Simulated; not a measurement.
Reactions of C₄H₉Cl (`CCC(C)Cl`).

Gas-phase electronic energies from the program, PBE0-D4/def2-TZVP geometries. CCSD(T)/CBS adds triple-zeta CCSD(T) − MP2 to the extrapolated MP2 energy (def2 sets, frozen cores). This one scheme is used for every species. DFT in def2-TZVPP. B3LYP here is the variant with VWN-RPA as its local correlation; programs differ in this. Triplets are unrestricted, without spin–orbit coupling. Elements past krypton have def2 core potentials. For Br, I outer-core shells are correlated without core-valence functions, which leaves a few kJ/mol of doubt a bond. Scalar relativity is left out up to krypton. Each species was taken in one conformer, which may not be the lowest.

```json
{"reaction": "`CCC(C)Cl` → `CCCCl` + `[CH2]` (triplet)", "CCSD(T)/CBS(def2) (kJ/mol)": "449"}
{"reaction": "`CCC(C)Cl` + H₂O → `CCC(O)Cl` + CH₄", "CCSD(T)/CBS(def2) (kJ/mol)": "?"}
{"reaction": "`CCC(C)Cl` + HI → `CC(Cl)I` + `CC`", "CCSD(T)/CBS(def2) (kJ/mol)": "?"}
{"reaction": "`CCC(C)Cl` + H–F → `CCC(C)F` + HCl", "CCSD(T)/CBS(def2) (kJ/mol)": "20"}
{"reaction": "`CCC(C)Cl` + `C#CCO` → `C#CCOCC` + `CCCl`", "CCSD(T)/CBS(def2) (kJ/mol)": "42"}
{"reaction": "`CCC(C)Cl` → `CC(C)CCl`", "CCSD(T)/CBS(def2) (kJ/mol)": "6"}
{"reaction": "`CCC(C)Cl` + HCl → `CC(Cl)CCl` + CH₄", "CCSD(T)/CBS(def2) (kJ/mol)": "14"}
{"reaction": "`CCC(C)Cl` → `CC(C)Cl` + `[CH2]` (triplet)", "CCSD(T)/CBS(def2) (kJ/mol)": "437"}
{"reaction": "`CCC(C)Cl` + HBr → `CCC(C)Br` + HCl", "CCSD(T)/CBS(def2) (kJ/mol)": "?"}
```

(1) Fill in the missing values. (An estimate is asked.)

Largest T1 diagnostic: 0.012, for `C#CCO`.

## Answers

(1) The calculation gave: `CCC(C)Cl` + H₂O → `CCC(O)Cl` + CH₄: +29.0 kJ/mol; `CCC(C)Cl` + HI → `CC(Cl)I` + `CC`: +22.4 kJ/mol; `CCC(C)Cl` + HBr → `CCC(C)Br` + HCl: -9.6 kJ/mol.

Wall times of runs on species here (2 to 14 atoms): PBE0-D4/def2-TZVPP single point (20 runs), 0.15 to 4.6 s each on 2 to 4 threads, plus one NVIDIA H100 GPU for one of the runs; PBE0-D4/def2-TZVP vibrational analysis (20 runs), 0.8 s to 5 min each on 2 to 4 threads, plus one NVIDIA H100 GPU for one of the runs. They ran on various AMD EPYC, Arm Neoverse and Intel Xeon processors (where recorded). Some hosts and some GPUs were shared with other jobs. The program was a development build.
